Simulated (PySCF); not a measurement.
Calculated elemental compositions, with the atomic weights F 18.998, C 12.011, H 1.008, N 14.007, Si 28.085, Cl 35.450, O 15.999.

Q: A compound of molar mass 132.08 g/mol holds 2.29 % hydrogen, 43.15 % fluorine and 54.56 % carbon by mass. What is its formula?

A: Per cent/100 × molar mass / atomic weight: H 3.00, F 3.00, C 6.00. So C6H3F3, 3 times the empirical formula C2HF. One species with this formula is 1,3,5-trifluorobenzene (`Fc1cc(F)cc(F)c1`).

Q: A compound of molar mass 104.59 g/mol holds 2.89 % hydrogen, 33.89 % chlorine, 13.39 % nitrogen, 22.97 % carbon and 26.85 % silicon by mass. What is its formula?

A: Atoms of each element: H 3.00, Cl 1.00, N 1.00, C 2.00, Si 1.00. So C2H3ClNSi. One species with this formula is `N#C[SiH]CCl` [radical].

Q: A compound of molar mass 122.17 g/mol holds 8.25 % hydrogen, 78.65 % carbon and 13.10 % oxygen by mass. What is its formula?

A: Dividing out the atomic weights: H 10.00, C 8.00, O 1.00. So C8H10O. One species with this formula is `c1cc(cc(O)c1)CC` (3-ethylphenol).

Q: A compound of molar mass 121.18 g/mol holds 79.29 % carbon, 11.56 % nitrogen and 9.15 % hydrogen by mass. What is its formula?

A: Dividing out the atomic weights: C 8.00, N 1.00, H 11.00. So C8H11N. One species with this formula is `c1(ccccc1)CNC`.

Run times: 4 timed runs behind this (inputs of 8 to 20 atoms) took 60 s to 2.9 min of wall time each, on one thread of Intel Xeon at 2.5 GHz (where recorded). Some hosts were shared with other jobs, which can slow a run.
